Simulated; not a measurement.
Reactions of BH₆NSi, SMILES `B[SiH2]N`.

Gas-phase electronic energies from the program, PBE0-D4/def2-TZVP geometries. CBS: MP2 limit from def2 TZ/QZ plus the TZ coupled-cluster correction, frozen cores. This one scheme is used for every species, atoms too. DFT in def2-TZVPP. Open shells (•) are unrestricted, without spin–orbit coupling. Spin–orbit coupling would lower the free atoms: a little for B, Si. Bonds to Ge are less sure, by a few kJ/mol each and by 10 to 20 or more in all where they break to atoms, as the def2 sets lack core-valence functions. Scalar relativity is left out up to krypton. One conformer a species, not always the lowest.

```tsv
reaction	PBE0-D4 (kcal/mol)	ωB97M-V (kcal/mol)
`B[SiH2]N` → `[BH2]`• + `N[SiH2]`•	85.4	89.7
`B[SiH2]N` + `OC(O)[O][GeH3]` → `BOC(O)O` + `N[SiH2][GeH3]`	-37.5	-36.4
`B[SiH2]N` + CH₃OH → `B[SiH2]OC` + NH₃	-10.1	-10.9
`B[SiH2]N` + `C=C(O)F` → `B/C=C(/O)F` + `N[SiH3]`	-19.3	-20.1
`B[SiH2]N` + `C=C(S)Cl` → `BSC(=C)Cl` + `N[SiH3]`	-29.8	-30.0
`B[SiH2]N` → `BN[SiH3]`	-38.6	-40.6
`B[SiH2]N` → B• + 6 H• + N• + Si•	677.8	685.1
`B[SiH2]N` + `C[SiH3]` → `B[SiH2][SiH3]` + CH₃NH₂	23.3	28.1
`B[SiH2]N` + `N[Si](O)(F)F` → `N[SiH2]O[Si](N)(F)F` + BH₃	-32.6	-36.4
`B[SiH2]N` → `BN` + `[SiH2]`	27.9	23.3
```

Problem. Give the CCSD(T)/CBS values in the same order. (An estimate is asked.)

Solution. The calculation gave: 88.6, -35.9, -11.1, -18.5, -29.8, -39.7, 681.1, 27.1, -36.0, 25.8 kcal/mol.

Largest T1 diagnostic: 0.015, for `N[SiH2]`•.

Wall times of runs on species here (3 to 13 atoms): PBE0-D4/def2-TZVPP single point (23 runs), 0.25 to 11 s each on 2 to 4 threads, plus one NVIDIA H100 GPU for one of the runs; PBE0-D4/def2-TZVP vibrational analysis (20 runs), 0.9 s to 5.3 min each on 2 to 4 threads. They ran on various AMD EPYC, Arm Neoverse and Intel Xeon processors (where recorded). Some hosts and some GPUs were shared with other jobs. The program was a development build.
